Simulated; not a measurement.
PBE against PBE0 for [TiCl3(OH)]+, multiplicity 2. Each level is taken at its own relaxed geometries (where no basis is named, def2-TZVP; DFT functionals carry a dispersion term only where D3 is named).

The structure compared is the lowest at PBE0 among those that both levels reach and that pass the checks made (modes over 15 cm⁻¹, clear bonding, no singlet with degenerate open orbitals and, where defined, T1 under 0.022 for singlets or 0.03 for open shells and <S²> within 0.1 of the pure value). Its geometry at PBE0:

```xyz
6

Ti     0.2500     0.1505    -0.0138
Cl    -0.0298     0.9575     2.0800
Cl     2.2408     0.1275    -0.7443
Cl    -0.8589     2.1102    -0.2193
O     -0.6622    -1.2414    -0.3840
H     -0.9400    -2.1041    -0.7187
```
Charge +1, spin multiplicity 2.

```tsv
quantity	PBE	PBE0	PBE − PBE0
shortest Cl–Ti bond (Å)	2.143	2.121	+0.022
longest Cl–Ti bond (Å)	2.273	2.261	+0.012
mean O–H bond (Å)	0.977	0.966	+0.011
mean O–Ti bond (Å)	1.729	1.705	+0.024
highest mode (cm⁻¹)	3678	3822	-144
harmonic zero-point energy (kcal/mol)	10.03	10.54	-0.51
```

From some starts the two end differently, for example:
- trigonal monopyramidal, O at the apex: PBE gives same bonds, four-coordinate with largest angles of 115° and 115° (Cs minimum, after following an imaginary mode); PBE0 gives same bonds, four-coordinate with largest angles of 116° and 116° (C1 minimum, +9.1 kcal/mol above the structure compared). PBE0 reaches the first structure from another start.

The ab initio and DFT runs are unrestricted. Only some starts were tried; other isomers or loose complexes may lie lower. Modes are matched by rank, not by symmetry. 

PBE0 is itself an approximate functional, so these are differences between two approximations. Differences are taken before rounding.
Like structures have the same bonds, angles within 12° and torsions within 30°; open shells and d-metal species must also agree within 0.045 Å and 12 % in the top mode, and such a diatomic may not be both longer by over 0.015 Å and stiffer by over 3 % at one level, to screen out the grossest mismatches of electronic state.
The multiplicity was held at 2; other spin states were not compared, and one may lie lower.
Bonds are judged by distance (1.2 times the sum of covalent radii, 1.32 for bridging hydrogen, 1.5 where pieces are held stiffly; atoms across a flat four-ring of two O, N, S or halogen bridges, and doubly bridged s-block atoms, are not joined).
